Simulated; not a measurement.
`C=CC#[C][GaH2]`, charge 0, multiplicity 1.

(1) Give a relaxed structure at PBE0-D4/def2-TZVP. (Estimate.)

Answers

(1) Computed: 
Cartesian coordinates in Å:
```
C 0.494 -2.187 -1.009
C 0.233 -1.586 0.153
C -0.010 -0.198 0.283
C -0.222 0.992 0.425
Ga -0.548 2.860 0.635
H 0.672 -3.255 -1.054
H 0.534 -1.628 -1.936
H 0.198 -2.172 1.068
H -0.509 3.768 -0.634
H -0.842 3.405 2.069
```
Point group Cs.
This is one stationary point; other conformers may exist.

Wall time of a run on this molecule: PBE0-D4/def2-TZVP vibrational analysis, 1.7 min. It ran on 4 threads of Intel Xeon Platinum 8581C. Shared host; development build.
